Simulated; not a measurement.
Removal energies from the polonium ion Po9+, [Xe] 4f14 5d7, by Delta-SCF beside the eigenvalue of the level emptied. Calculated with a radial shooting solver on a logarithmic mesh with Libxc functionals: scalar-relativistic Kohn-Sham, PBEsol, spin-polarised, spherical densities, finite nucleus; Fermi nuclear charge, rms radius of each element as measured or else 0.836 A^(1/3) + 0.57 fm. Open shells are filled with parallel spins first.

\begin{tabular}{lrrr}
removed from & final configuration & Delta-SCF (eV) & -eigenvalue (eV) \\ \hline
5d & [Xe] 4f14 5d6 & 167.41 & 157.64 \\
5p & [Kr] 4d10 4f14 5s2 5p5 5d7 & 246.78 & 235.66 \\
5s & [Kr] 4d10 4f14 5s1 5p6 5d7 & 315.54 & 303.45 \\
4f & [Xe] 4f13 5d7 & 328.94 & 309.66 \\
\end{tabular}

Timing: 5 timed runs behind this needed 0.28 to 0.31 s of wall time each (median 0.28 s), on one thread (processor not recorded).
